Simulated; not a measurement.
The aim was a calculation of C₄H₁₄Al₂, singlet, at a GFN2-xTB geometry (such geometries of metal compounds can be far from the true shape) with PBE/6-31G.

Here is a job for the program.
Input:
```yaml
crystal:
  periodic: [false, false, false]
  atoms:
    - {symbol: Al, position_ang: [1.36068379, -0.00874425, 0.08239344]}
    - {symbol: Al, position_ang: [-1.36167762, 0.00791567, -0.08425422]}
    - {symbol: H, position_ang: [0.00661748, 1.18780302, -0.00765991]}
    - {symbol: C, position_ang: [2.19472768, -0.02086470, 1.88365853]}
    - {symbol: H, position_ang: [1.90189814, -0.90029766, 2.46978552]}
    - {symbol: H, position_ang: [1.91019012, 0.85382829, 2.48063812]}
    - {symbol: H, position_ang: [3.28987636, -0.02567624, 1.83810465]}
    - {symbol: C, position_ang: [2.12419662, -0.00330748, -1.74790725]}
    - {symbol: H, position_ang: [2.73829243, -0.87229556, -2.00601736]}
    - {symbol: H, position_ang: [2.71856573, 0.88111670, -2.00052324]}
    - {symbol: H, position_ang: [1.26849300, -0.01021766, -2.43879073]}
    - {symbol: H, position_ang: [-0.00718686, -1.18830093, 0.00122638]}
    - {symbol: C, position_ang: [-2.11584703, 0.03358452, 1.74970375]}
    - {symbol: H, position_ang: [-2.73232241, -0.83057098, 2.01819569]}
    - {symbol: H, position_ang: [-2.70440477, 0.92264563, 1.99943210]}
    - {symbol: H, position_ang: [-1.25575621, 0.02762513, 2.43519371]}
    - {symbol: C, position_ang: [-2.20209636, -0.00871587, -1.88245068]}
    - {symbol: H, position_ang: [-1.93195572, -0.90282293, -2.45716230]}
    - {symbol: H, position_ang: [-1.89838133, 0.85062038, -2.49214396]}
    - {symbol: H, position_ang: [-3.29689191, 0.01313537, -1.83411484]}
basis:
  gaussian:
    orbitals: 6-31G
hamiltonian:
  xc: pbe
total_charge: 1
```

It wrote (shortened):

```
Functional definition: PBE
1232 factors; integrals over basis functions are off by at most 1.9e-4 eV
mean field evaluation 1: about -17509.6376 eV, gradient 1.2e2 eV
mean field evaluation 2: about -17509.6031 eV, gradient 1.2e2 eV
mean field evaluation 4: about -17542.3681 eV, gradient 1.9e1 eV
mean field evaluation 8: about -17545.9350 eV, gradient 3.2e0 eV
mean field evaluation 16: about -17545.9987 eV, gradient 4.0e-2 eV
mean field evaluation 32: about -17545.2017 eV, gradient 7.3e0 eV
mean field evaluation 64: about -17514.0896 eV, gradient 8.0e1 eV
mean field -17545.99880726 eV, -644.8035630616 hartree, gradient 9.6e-6 eV, S^2 0.750000; 7 other end points of the search recorded, 0 dependent functions left out
reference -17545.99885447 eV, -644.8035647967 hartree; 32, 31 occupied and 58, 59 virtual orbitals, 1232 factors
Total energy: -17545.99885447 eV, -644.8035647967 hartree
```

**Question.** What went wrong, and how is it mended?

**Answer.** The charge was typed as 1. The run ends without an error, but with the wrong result: -644.80356 Eh against -645.12686 Eh for the correct input (202.9 kcal/mol). Signs: <S^2> 0.75 in place of 0.00. Mend: total_charge 0.
```diff
   xc: pbe
-total_charge: 1
```
